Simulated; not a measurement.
Reaction (redistribution): `[CH3][SnH2][SeH]` + `C=CS[SiH3]` → `[SeH][SnH3]` + `C=C(C)S[SiH3]`

Isolated molecules relaxed with PBE0-D4/def2-TZVP; ΔE leaves out vibrations. CCSD(T)/CBS adds triple-zeta CCSD(T) − MP2 to the extrapolated MP2 energy (def2 sets, frozen cores). DFT in def2-TZVPP. B3LYP here is the variant with VWN-RPA as its local correlation; programs differ in this. Elements past krypton have def2 core potentials. For Se, Sn outer-core shells are correlated without core-valence functions, which leaves a few kJ/mol of doubt a bond. Scalar relativity is left out up to krypton. Each species was taken in one conformer, which may not be the lowest.

`[CH3][SnH2][SeH]`:

Z-matrix (Å, degrees):
```
C
Sn 1 2.136
H 1 1.090 2 109.6
H 1 1.089 2 109.3 3 119.6
H 1 1.091 2 110.1 3 -120.1
Se 2 2.540 1 109.5 3 -61.5
H 2 1.707 1 112.0 3 -176.8
H 2 1.710 1 111.1 3 59.0
H 6 1.469 2 92.2 1 63.8
```

`C=CS[SiH3]`:

Z-matrix (Å, degrees):
```
Si
S 1 2.134
H 1 1.485 2 112.1
H 1 1.483 2 105.8 3 -120.0
H 1 1.487 2 109.5 3 120.7
C 2 1.761 1 99.3 3 -69.5
C 6 1.326 2 123.0 1 147.4
H 6 1.086 2 116.0 1 -36.3
H 7 1.084 6 122.0 2 -3.8
H 7 1.084 6 120.3 2 175.5
```

`[SeH][SnH3]`:

```xyz
6

Se    0.970   -0.860   -1.467
Sn   -0.365   -0.026    0.517
H     1.345    0.504   -1.862
H    -0.987   -1.432    1.249
H    -1.621    0.993   -0.023
H     0.659    0.821    1.586
```

`C=C(C)S[SiH3]`:

Cartesian coordinates in Å:
```
C 0.471 0.853 1.443
C -0.418 0.461 0.538
C -1.089 1.371 -0.435
S -0.926 -1.257 0.451
Si 0.738 -1.940 -0.689
H 0.769 1.895 1.505
H 0.921 0.157 2.139
H -0.748 2.400 -0.309
H -0.886 1.054 -1.462
H -2.173 1.340 -0.304
H 1.994 -1.893 0.103
H 0.439 -3.342 -1.076
H 0.908 -1.099 -1.903
```

| level | ΔE (eV) |
| --- | --- |
| B3LYP | 0.22 |
| CCSD(T)/def2-TZVPP | 0.18 |

What does CCSD(T)/CBS give? (Best estimate.)

The program gave: +0.22 eV. The listed levels differ from it by 0.00, -0.04 eV.

Largest T1 diagnostic among the species: 0.012.

The D4 term adds −0.06 eV with B3LYP and −0.03 eV with PBE0; it sums over pairs of atoms, weighted by their polarisabilities, and B3LYP, whose exchange is more repulsive, gets the larger term.

CCSD(T)/CBS has its own doubt, a few kJ/mol and more with outer-core shells, so smaller differences from it don't rank the levels.

Wall-clock times of runs on species here (6 to 13 atoms): PBE0-D4/def2-TZVPP single point (4 runs), 1.4 to 4.5 s each; PBE0-D4/def2-TZVP relaxation (4 runs), 9 s to 1.8 min each; CCSD(T)/def2-TZVPP single point (4 runs), 14 s to 4.2 min each; PBE0-D4/def2-TZVP vibrational analysis (3 runs), 37 s to 3.6 min each. They ran on 2 to 4 threads of Arm Neoverse V1 (where recorded). Some hosts were shared with other jobs. The program was a development build.
